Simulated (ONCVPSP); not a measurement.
## uranium (U), ONCV: configuration errors across variants

ONCVPSP 4.0.1 input, shortened (lines: element, Z, core and valence counts, functional; n l f; lmax; l rc ep ncon nbas qcut; lloc lpopt rc5 dvloc0; l nproj debl; icmod fcfact rcfact), LDA (Perdew-Wang 92), scalar-relativistic:

```
  U 92.00   13    5  -001012      upf
    1    0    2.00
    2    0    2.00
    2    1    6.00
    3    0    2.00
    3    1    6.00
    3    2   10.00
    4    0    2.00
    4    1    6.00
    4    2   10.00
    4    3   14.00
    5    0    2.00
    5    1    6.00
    5    2   10.00
    5    3    3.00
    6    0    2.00
    6    1    6.00
    6    2    1.50
    7    0    1.50
    3
    0    2.75    0.00    4    7    4.40
    1    2.70    0.00    4    8    4.50
    2    4.00    0.00    4    9    4.60
    3    1.55    0.00    4    8   10.40
    3    5    1.55    0.00
    0    3    3.50
    1    1    2.60
    2    2    3.30
    3    0    3.00
    3    1.75    1.30
```

All-electron excitation energies from the reference (eV): (1) 5f3 6s2 6p6 6d1 7s2 -0.984; (2) 5f3 6s2 6p6 6d1 7s1 5.942; (3) 5f3 6s2 6p6 6d1 7s0 18.281; (4) 5f3 6s2 6p5 6d1 7s2 26.780.

1 further variants failed, have other tests or too few solved ones, and are left out.

A true bound ghost makes a file unfit for plane-wave use even where its test errors are small: the radial tests pick states by their node count and pass the ghost by.

Errors AE − PS in meV (a dash: test not solved or not reliable):

| change | (1) | (2) | (3) | (4) | bound ghosts | GHOST(+) flags above zero |
| --- | --- | --- | --- | --- | --- | --- |
| base | -1.2 | -2.5 | -7.3 | -54 | s, p | d |
| core correction Teter function, fcfact 1.75, rcfact 1.16 | -1.2 | -2.5 | -7.2 | -52 | s, p | d |
| all radii but the core radius scaled by about 1.22 (s 3.36, p 3.30, d 4.90, f 1.90 bohr) | -0.1 | -20 | -93 | -152 | s, p | d |
| p: qcut 5.8 | -1.1 | -2.4 | -7.3 | -48 | s, p | d |
| f: qcut 15.4 | -0.8 | -2.4 | -5.7 | -48 | s, p | s, d |
| d: ncon 3, nbas 8 | -1.1 | -2.4 | -7.8 | -55 | s, p | d |
| core correction Teter function, fcfact 5.25, rcfact 1.7 | -2.7 | -4.0 | -15 | -95 | s, p | d |
| s: debl 2.3 | -1.0 | -2.5 | -7.0 | -53 | s, p | d |
| f: nproj 1; local potential polynomial inside 1.50 bohr (lpopt 5, dvloc0 3 Ha) | -0.7 | -2.6 | -7.1 | -44 | none | s |

Give the same row for: d: rc 4.58.

-0.5, +4.7, +26, +7.6; bound ghosts: s, p; GHOST(+) flags above zero: d.

Time and hardware: 10 timed runs behind this took 7.6 to 8.3 s of wall time each (median 8 s), on one thread (processor not recorded).
